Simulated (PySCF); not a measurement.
## Electron correlation in Po (polonium, neutral)

[Xe] 4f14 5d10 6s1 6p5, 6s spin antiparallel (an excited configuration). Calculation: PySCF 2.14, in x2c-TZVPPall (11s7p6d3f, 83 functions); scalar relativity by spin-free X2C-1e. Frozen: [Xe] 4f14 5d10; 6 electrons correlated.

MP2 pair energies summed by pair of shells (mhartree):

| pair | energy | share (%) |
| --- | --- | --- |
| 6p-6p | -91.45 | 75.0 |
| 6s-6p | -30.43 | 25.0 |

Total MP2 correlation energy: -121.87 mhartree.

Same-spin part -19.21 and opposite-spin part -102.66 mhartree; SCS-MP2 scales them by 1/3 and 6/5 to -129.60 mhartree.
